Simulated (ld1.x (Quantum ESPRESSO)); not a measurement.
Cm: ultrasoft pseudisation with PBE, fully relativistic reference atom.

```json
{
 "Element": "Cm (Z = 96)",
 "Generator": "ld1.x (Quantum ESPRESSO) 7.5",
 "Type": "ultrasoft",
 "Functional": "PBE",
 "Relativity": "fully relativistic",
 "Frozen core": "[Xe] 4f14",
 "Valence charge": "28",
 "Reference configuration": "5d10 5f6.5 6s2 6p6 6d1.5 7s2 7p0",
 "Partial waves": "6s (bound): rcut 2.25, rcutus 2.40 bohr; 7s (bound): rcut 2.25, rcutus 2.40 bohr; 6p (bound): rcut 3.10, rcutus 3.45 bohr; 7p (bound, empty): rcut 3.10, rcutus 3.45 bohr; 5d (bound): rcut 1.05, rcutus 1.20 bohr; 6d (bound): rcut 1.05, rcutus 1.20 bohr; 5f (bound): rcut 0.95, rcutus 1.05 bohr; 5f channel at 3.2 Ry: rcut 0.95, rcutus 1.05 bohr",
 "Local potential": "all-electron potential smoothed inside 2.70 bohr (lloc = -1)",
 "Core correction": "none",
 "Augmentation charge": "PSQ, radius 0.90 bohr"
}
```

Open shells are filled in proportion to 2j + 1 (rel_dist='average').

Task: Does the generator finish with these settings?

Result: No. ld1.x (Quantum ESPRESSO) 7.5 stopped with "chargeps: negative rho": the spherical valence density built from the smooth waves and the augmentation charge turned negative at some radius.

The calculation behind this lasted 0.3 s of wall time on one thread (processor not recorded).
